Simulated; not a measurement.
Bi (SMILES [Bi]), quartet (core potentials on Bi).

The program was given this input:
Input:
```yaml
crystal:
  periodic: [false, false, false]
  atoms:
    - {symbol: Bi, position_ang: [0.00000000, 0.00000000, 0.00000000]}
basis:
  gaussian:
    orbitals: def2-SVP
hamiltonian:
  xc: r2scan
magnetization: {spin_polarized: true, initial_magnetization: 3}
```

Question: What does this run give for the total energy, number of basis functions, <S^2>?

Answer: 
| Property | Value |
|---|---|
| total energy | -214.7136 Eh |
| number of basis functions | 26 |
| <S^2> | 3.754 |
